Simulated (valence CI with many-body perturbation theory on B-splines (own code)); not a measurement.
**Lv II: electric-dipole lines**

Method: configuration interaction combined with many-body perturbation theory (CI+MBPT): five valence electrons over a frozen Dirac-Fock core [Rn] 5f14 6d10, a basis of 9 s, 9 p, 8 d, 6 f, 3 g, 1 h functions for each j, with the one-electron correlation potential Σ1 (screened to all orders), the two-electron term Σ2, the three-electron term Σ3, Breit, model QED; selected single and double excitations, second order for the rest, scaled by the run's own slope (own B-spline code, finite nucleus).

Mean errors against measured p-block spectra of neutral and singly charged atoms are about 60 cm⁻¹ for light ones, 150 cm⁻¹ for heavy ones and 200 to 350 for 6p and 7p shells, the worst levels three or four times that. The start configuration was taken from a lighter ion of the sequence.

Lines 1 to 50 of 73 in falling wavelength, among levels below 89308 cm⁻¹, chosen from the strongest by gf and those to the six lowest levels. Wavelengths and rates use the calculated energies, so an error of 300 cm⁻¹ moves a line at 47010 Å by 14 % and its rate by three times that or more. Electric multipoles are in the length gauge, E1 and E2 with the static RPA response of the core. Weak lines are less certain than strong ones. Lines between different terms over intervals too small for the method are left out, as are lines whose strength nearly cancels. The highest levels of a list are the least certain.

Levels are named by their leading jj configuration (3d3/2^4 stands for four electrons in 3d with j = 3/2), which in mixed levels can hold well under half, so a name can repeat and another be missing.

```tsv
λ vac (Å)	Upper	Lower	A (s⁻¹)	S (a.u.)
47010	(7s^2 7p1/2 7p3/2^2) J=5/2	(7s^2 7p1/2^2 7d3/2) J=3/2	1.04e+03	3.21e-01
46880	(7s^2 7p1/2^2 8d5/2) J=5/2	(6f7/2 7s^2 7p1/2^2) J=7/2	4.97e+05	1.52e+02
45950	(7s^2 7p1/2^2 7d3/2) J=3/2	(7s^2 7p1/2^2 8p1/2) J=1/2	1.74e+05	3.34e+01
45580	(7s^2 7p1/2^2 9p3/2) J=3/2	(7s^2 7p1/2^2 8d3/2) J=3/2	1.27e+05	2.37e+01
45040	(7s^2 7p1/2^2 7d3/2) J=3/2	(7s^2 7p1/2 7p3/2^2) J=3/2	2.25e+02	4.07e-02
43750	(7s^2 7p1/2^2 8d5/2) J=5/2	(6f5/2 7s^2 7p1/2^2) J=5/2	2.97e+04	7.37e+00
33880	(7s^2 7p1/2^2 10p1/2) J=1/2	(7s^2 7p1/2^2 10s) J=1/2	4.15e+06	1.59e+02
25140	(7s^2 7p1/2^2 10s) J=1/2	(7s^2 7p1/2^2 9p3/2) J=3/2	1.05e+07	1.65e+02
22070	(7s^2 7p1/2^2 8p3/2) J=3/2	(7s^2 7p1/2^2 7d5/2) J=5/2	2.88e+06	6.11e+01
20260	(7s^2 7p1/2^2 7d5/2) J=5/2	(7s^2 7p1/2 7p3/2^2) J=3/2	1.65e+04	4.08e-01
16790	(7s^2 7p1/2^2 9p1/2) J=1/2	(7s^2 7p1/2^2 9s) J=1/2	1.31e+07	6.12e+01
14870	(7s^2 7p1/2^2 9s) J=1/2	(7s^2 7p1/2 7p3/2^2) J=1/2	4.28e+04	1.39e-01
13810	(7s^2 7p1/2^2 9d3/2) J=3/2	(7s^2 7p1/2^2 9p3/2) J=3/2	4.41e+06	2.29e+01
13800	(7s^2 7p1/2^2 8p3/2) J=3/2	(7s^2 7p1/2^2 7d3/2) J=3/2	1.06e+06	5.48e+00
12930	(7s^2 7p1/2^2 10s) J=1/2	(7s^2 7p1/2^2 9p1/2) J=1/2	1.35e+07	2.88e+01
12480	(7s^2 7p1/2^2 7f5/2) J=5/2	(7s^2 7p1/2^2 8d5/2) J=5/2	2.44e+06	1.40e+01
12320	(7s^2 7p1/2^2 7f7/2) J=7/2	(7s^2 7p1/2^2 8d5/2) J=5/2	3.75e+07	2.77e+02
12180	(7s^2 7p1/2^2 9s) J=1/2	(7s^2 7p1/2^2 8p3/2) J=3/2	2.91e+07	5.18e+01
11450	(7s^2 7p1/2 7p3/2^2) J=1/2	(7s^2 7p1/2^2 7d3/2) J=3/2	1.42e+04	2.10e-02
11130	(7s^2 7p1/2^2 7f5/2) J=5/2	(7s^2 7p1/2^2 8d3/2) J=3/2	3.83e+07	1.56e+02
10960	(7s^2 7p1/2^2 10p1/2) J=1/2	(7s^2 7p1/2^2 8d3/2) J=3/2	2.77e+06	3.61e+00
10300	(7s^2 7p1/2^2 9p3/2) J=3/2	(7s^2 7p1/2^2 9s) J=1/2	3.71e+07	8.00e+01
9627	(5g9/2 7s^2 7p1/2^2) J=9/2	(6f7/2 7s^2 7p1/2^2) J=7/2	6.18e+07	2.72e+02
9627	(5g7/2 7s^2 7p1/2^2) J=7/2	(6f7/2 7s^2 7p1/2^2) J=7/2	2.21e+06	7.78e+00
9488	(5g7/2 7s^2 7p1/2^2) J=7/2	(6f5/2 7s^2 7p1/2^2) J=5/2	6.04e+07	2.04e+02
9298	(7s^2 7p1/2^2 9d3/2) J=3/2	(6f5/2 7s^2 7p1/2^2) J=5/2	1.90e+05	3.01e-01
9092	(7s^2 7p1/2^2 9d3/2) J=3/2	(7s^2 7p1/2^2 9p1/2) J=1/2	1.82e+07	2.71e+01
7022	(7s^2 7p1/2^2 8d3/2) J=3/2	(7s^2 7p1/2 7p3/2^2) J=1/2	4.00e+05	2.74e-01
6402	(7s^2 7p1/2 7p3/2^2) J=3/2	(7s^2 7p1/2^2 8s) J=1/2	3.71e+05	1.92e-01
6384	(7s^2 7p1/2^2 8p1/2) J=1/2	(7s^2 7p1/2^2 8s) J=1/2	6.33e+07	1.62e+01
6357	(7s^2 7p1/2^2 8d3/2) J=3/2	(7s^2 7p1/2^2 8p3/2) J=3/2	1.77e+07	8.96e+00
6009	(7s^2 7p1/2^2 10p1/2) J=1/2	(7s^2 7p1/2^2 9s) J=1/2	1.08e+05	2.32e-02
5989	(7s^2 7p1/2^2 8d5/2) J=5/2	(7s^2 7p1/2^2 8p3/2) J=3/2	1.05e+08	6.66e+01
5671	(7s^2 7p1/2^2 9s) J=1/2	(7s^2 7p1/2^2 8p1/2) J=1/2	4.30e+07	7.73e+00
5657	(7s^2 7p1/2^2 9s) J=1/2	(7s^2 7p1/2 7p3/2^2) J=3/2	7.89e+05	1.41e-01
5279	(6f5/2 7s^2 7p1/2^2) J=5/2	(7s^2 7p1/2^2 7d5/2) J=5/2	1.17e+07	5.09e+00
5237	(6f7/2 7s^2 7p1/2^2) J=7/2	(7s^2 7p1/2^2 7d5/2) J=5/2	1.80e+08	1.02e+02
4899	(7s^2 7p1/2^2 10s) J=1/2	(7s^2 7p1/2 7p3/2^2) J=1/2	5.80e+04	6.73e-03
4797	(7s^2 7p1/2^2 8d3/2) J=3/2	(7s^2 7p1/2 7p3/2^2) J=5/2	6.33e+03	1.38e-03
4670	(7s^2 7p1/2^2 9p1/2) J=1/2	(7s^2 7p1/2^2 7d3/2) J=3/2	9.49e+06	9.54e-01
4617	(6f5/2 7s^2 7p1/2^2) J=5/2	(7s^2 7p1/2^2 7d3/2) J=3/2	2.04e+08	5.96e+01
4584	(7s^2 7p1/2^2 8d5/2) J=5/2	(7s^2 7p1/2 7p3/2^2) J=5/2	3.95e+02	1.13e-04
4566	(7s^2 7p1/2^2 10s) J=1/2	(7s^2 7p1/2^2 8p3/2) J=3/2	7.59e+06	7.14e-01
4453	(7s^2 7p1/2^2 9p3/2) J=3/2	(7s^2 7p1/2^2 7d5/2) J=5/2	2.18e+04	3.81e-03
4223	(7s^2 7p1/2^2 9d3/2) J=3/2	(7s^2 7p1/2 7p3/2^2) J=1/2	2.00e+05	2.97e-02
3986	(7s^2 7p1/2^2 8p3/2) J=3/2	(7s^2 7p1/2^2 8s) J=1/2	1.96e+08	2.45e+01
3976	(7s^2 7p1/2^2 8d3/2) J=3/2	(7s^2 7p1/2^2 8p1/2) J=1/2	9.24e+07	1.15e+01
3974	(7s^2 7p1/2^2 9d3/2) J=3/2	(7s^2 7p1/2^2 8p3/2) J=3/2	4.63e+06	5.73e-01
3973	(7s^2 7p1/2^2 9p3/2) J=3/2	(7s^2 7p1/2^2 7d3/2) J=3/2	1.19e+05	1.47e-02
3969	(7s^2 7p1/2^2 8d3/2) J=3/2	(7s^2 7p1/2 7p3/2^2) J=3/2	1.72e+05	2.12e-02
```

Cost: the calculation behind this needed 6.6 min of wall time on one thread of Intel Xeon at 2.3 GHz. The host was shared with other jobs, which can slow a run.
